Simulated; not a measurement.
`S=CB(S)Cl` + CH₃OH → `COB(S)Cl` + `C=S`  (ligand exchange at a B–C bond)

Computed with an electronic-structure code on PBE0-D4/def2-TZVP structures; ΔE is electronic, products minus reactants. CCSD(T)/CBS adds triple-zeta CCSD(T) − MP2 to the extrapolated MP2 energy (def2 sets, frozen cores). This one scheme is used for every species. DFT in def2-TZVPP. One conformer a species, not always the lowest.

CCSD(T)/CBS gives -117.3 kJ/mol.

Another level gave -119.4 kJ/mol. Which?
A. ωB97X-V/def2-TZVPP
B. PBE-D4/def2-TZVPP
C. PBE0-D4/def2-TZVPP
D. SCS-MP2/def2-TZVPP

D. SCS-MP2/def2-TZVPP -119.4, ωB97X-V -123.8, PBE-D4 -107.4, PBE0-D4 -113.0 kJ/mol.

Largest T1 diagnostic among the species: 0.016.

In def2-TZVPP, CCSD(T) changes the Hartree–Fock value by +18.9 kJ/mol (the triples alone add +3.0 kJ/mol) and MP2 changes it by +22.5 kJ/mol. The D4 term adds +3.2 kJ/mol with B3LYP and +1.7 kJ/mol with PBE0; it sums over pairs of atoms, weighted by their polarisabilities, and B3LYP, whose exchange is more repulsive, gets the larger term. From PBE to PBE0 (25 % exact exchange), in def2-TZVPP and without D4, ΔE moves by −5.5 kJ/mol.

B3LYP here is the variant with VWN-RPA as its local correlation; programs differ in this.

CCSD(T)/CBS has its own doubt, a few kJ/mol and more with outer-core shells, so smaller differences from it don't rank the levels.

Wall-clock times of runs on species here (4 to 9 atoms): PBE-D4/def2-TZVPP single point (4 runs), 0.7 to 3.7 s each; PBE0-D4/def2-TZVP vibrational analysis (3 runs), 12 s to 2.6 min each. They ran on 2 threads of various AMD EPYC and Arm Neoverse processors (where recorded). Some hosts were shared, so the times are rough. The program was a development build.
